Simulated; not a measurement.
All-electron atom: Am17+ in [Xe] 4f14 5d10. All-electron calculation, Dirac Kohn-Sham, BLYP, spin-unpolarised, spherical densities, finite nucleus; Fermi nuclear charge, rms radius 5.9048 fm. Program: a radial shooting solver on a logarithmic mesh with Libxc functionals.

Unscreened Slater integrals over Kohn-Sham orbitals (hartree). Large and small components are both included.

integral,value
"F0(5d5/2,5d5/2)",1.1450
"F2(5d5/2,5d5/2)",0.61067
"F4(5d5/2,5d5/2)",0.42009
"F0(5d5/2,5d3/2)",1.1602
"F2(5d5/2,5d3/2)",0.61766
"G2(5d5/2,5d3/2)",0.61549
"G4(5d5/2,5d3/2)",0.42348
"F0(5d5/2,5p3/2)",1.2001
"F2(5d5/2,5p3/2)",0.63662
"G1(5d5/2,5p3/2)",0.80305
"G3(5d5/2,5p3/2)",0.51047
"F0(5d5/2,5p1/2)",1.2496
"G3(5d5/2,5p1/2)",0.47043
"F0(5d3/2,5d3/2)",1.1762
"F2(5d3/2,5d3/2)",0.62639
"F0(5d3/2,5p3/2)",1.2184
"F2(5d3/2,5p3/2)",0.64937
"G1(5d3/2,5p3/2)",0.82422
"G3(5d3/2,5p3/2)",0.52456
"F0(5d3/2,5p1/2)",1.2715
"G1(5d3/2,5p1/2)",0.78563
"F0(5p3/2,5p3/2)",1.2669
"F2(5p3/2,5p3/2)",0.68416
"F0(5p3/2,5p1/2)",1.3289
"G2(5p3/2,5p1/2)",0.67206
"F0(5p1/2,5p1/2)",1.4068

Timing: the run behind this took 0.17 s of wall time on one thread (processor not recorded).
